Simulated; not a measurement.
The numbers below are computed, except where a source is named.
Polarisability of neutral actinium, [Rn] 6d1 7s2, at imaginary frequency. Code: a radial shooting solver on a logarithmic mesh with Libxc functionals. Model: scalar-relativistic Kohn-Sham, PBE, spin-polarised, spherical densities, finite nucleus; open shells are filled with parallel spins first (spin-orbit coupling, left out, can overturn this in heavy ions); Fermi nuclear charge, rms radius 5.6697 fm. Response by self-consistent Sternheimer equations with the Hartree and adiabatic LDA kernel, the relativistic mass of each level held fixed and spin-orbit coupling left out.

w (hartree)  alpha1(iw) (bohr^3)
0.00266                    190.5
0.0143                     186.7
0.0360                     170.3
0.0697                     139.1
0.118                      99.89
0.186                      64.67
0.280                      40.05
0.413                      24.79
0.605                      15.46
0.892                      9.466
1.35                       5.488
2.12                       2.923
3.59                       1.372
6.94                      0.5006
17.5                      0.1127

Static values: alpha1 = 190.7 bohr^3 (28.25 angstrom^3; uncoupled 388.9). C6 = 3529, triple-dipole C9 = 465900 atomic units. One-pole (London) frequency 4 C6 / (3 alpha1^2) = 0.129 hartree, against 0.090 for minus the highest occupied eigenvalue. Recommended static value: 203 bohr^3 (Schwerdtfeger and Nagle, 2023 table).

Cost: the calculation behind this took 4.1 s of wall time on one thread (processor not recorded).
